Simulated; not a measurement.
A nudged elastic band was laid between two geometries of C2H7BFN (12 atoms, charge 0, multiplicity 1).

These are results of RKS B3LYP-D4/6-31G*, not measurements.

```yaml
movable_images: 5
climbing_image: yes
spring: 5.0 eV/Å²
optimiser: quadratic models (default)
start_path: through a guess of the saddle point
force_threshold: 0.03 eV/Å
iteration_limit: 60
end_points: relaxed
```

Initial state:

```xyz
12
Properties=species:S:1:pos:R:3
B -0.414 1.753 0.711
C -0.635 0.306 0.158
C 0.628 -0.445 -0.232
N 0.326 -1.681 -0.904
F 1.346 0.357 -1.131
H -1.344 2.503 0.797
H 0.654 2.112 1.112
H -1.168 -0.239 0.960
H -1.329 0.303 -0.695
H 1.296 -0.554 0.639
H 1.140 -2.289 -0.951
H -0.420 -2.182 -0.430
```

Final state:

```xyz
12
Properties=species:S:1:pos:R:3
B -0.405 1.776 0.657
C -0.659 0.307 0.183
C 0.590 -0.518 -0.073
N 0.298 -1.846 -0.494
F 1.349 0.195 -1.047
H -1.269 2.599 0.562
H 0.624 2.082 1.187
H -1.248 -0.170 0.987
H -1.314 0.274 -0.700
H 1.228 -0.563 0.816
H -0.273 -1.836 -1.337
H 1.154 -2.355 -0.706
```

Task: What changes between the two ends?

Result: No bond is made or broken. The dihedral F5–C3–N4–H12 goes from -163 to 57°.

Task: What energy profile does the band end with?

Result: The forces met the threshold. The highest image is number 3 of 0 to 6, 0.091 eV above the first end and 0.305 eV above the last; the last end lies 0.214 eV below the first. A vibrational analysis at the climbing image gives one clearly imaginary mode, 315i cm⁻¹: a first-order saddle point.

```
image  path coordinate (Å)  energy (eV)  dihedral F5–C3–N4–H12 (°)
    0                 0.00        0.000                       -163
    1                 0.45        0.013                        177
    2                 0.91        0.057                        155
    3                 1.36        0.091                        132
    4                 1.90        0.016                        105
    5                 2.43       -0.142                         79
    6                 2.96       -0.214                         57
```

Task: What is the geometry of the highest image?

Result: 
```xyz
12
Properties=species:S:1:pos:R:3
B -0.394 1.791 0.705
C -0.690 0.360 0.150
C 0.532 -0.489 -0.163
N 0.192 -1.780 -0.753
F 1.294 0.209 -1.108
H -1.236 2.640 0.673
H 0.653 2.046 1.229
H -1.281 -0.148 0.934
H -1.352 0.364 -0.727
H 1.164 -0.590 0.734
H 0.813 -1.927 -1.546
H 0.383 -2.531 -0.093
```

Task: What are the harmonic wavenumbers there?

Result: 315i, 109, 150, 236, 412, 419, 527, 620, 786, 882, 911, 990, 1042, 1082, 1117, 1206, 1247, 1270, 1316, 1416, 1427, 1454, 1674, 2612, 2687, 2982, 2999, 3070, 3483, 3572 cm⁻¹.

The band took 37 iterations and roughly 9 core-minutes.

Time of the run: 8.7 min on 1 CPU thread of a shared host.
